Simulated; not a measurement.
Species: neutral niobium. Configuration: [Kr] 4d4 5s1.

Calculated with a radial shooting solver on a logarithmic mesh with Libxc functionals: Dirac Kohn-Sham, exchange-only LDA, spin-unpolarised, spherical densities, point nucleus; open shells fill j = l - 1/2 first.

Energy parts (eV):
part                   energy
total             -103737.615
kinetic            107429.095
electron-nucleus  -250809.907
Hartree             42661.259
exchange            -3018.061

Orbitals (lengths in bohr, moments of r in powers of bohr; r(max) is where P^2 peaks):
| orbital | occ. | eigenvalue (eV) | r(max) |
|---|---|---|---|
| 1s1/2 | 2 | -18770.62 | 0.02352 |
| 2s1/2 | 2 | -2624.118 | 0.1335 |
| 2p1/2 | 2 | -2409.734 | 0.1039 |
| 2p3/2 | 4 | -2314.135 | 0.1076 |
| 3s1/2 | 2 | -435.9659 | 0.3963 |
| 3p1/2 | 2 | -355.2222 | 0.3835 |
| 3p3/2 | 4 | -339.7245 | 0.3928 |
| 3d3/2 | 4 | -196.5752 | 0.3323 |
| 3d5/2 | 6 | -193.6885 | 0.3351 |
| 4s1/2 | 2 | -57.1864 | 1.030 |
| 4p1/2 | 2 | -34.8332 | 1.105 |
| 4p3/2 | 4 | -32.7039 | 1.131 |
| 5s1/2 | 1 | -3.3582 | 3.089 |
| 4d3/2 | 4 | -2.2452 | 1.505 |
| 4d5/2 | 0 | -2.0951 | 1.521 |
| 5p1/2 | 0 | -0.6661 | 4.325 |
| 5p3/2 | 0 | -0.5902 | 4.476 |

The highest occupied level is 4d3/2 at -2.245 eV. For comparison, the ionisation energy in NIST's Atomic Spectra Database is 6.759 eV (measured). In exact Kohn-Sham theory the highest level is minus the ionisation energy, but local and semilocal functionals leave it too shallow, through self-interaction and a potential that decays too fast; potentials with the right tail come closer. The density falls to 0.001 e/bohr^3 at r = 4.87 bohr.

Beside tabulated values, note that spin-unpolarised runs miss the spin-polarisation part of the exchange energy of open shells.

Time and hardware: the run behind this took 0.14 s of wall time on one thread of Arm Neoverse V2. The host was shared, so the time is rough.
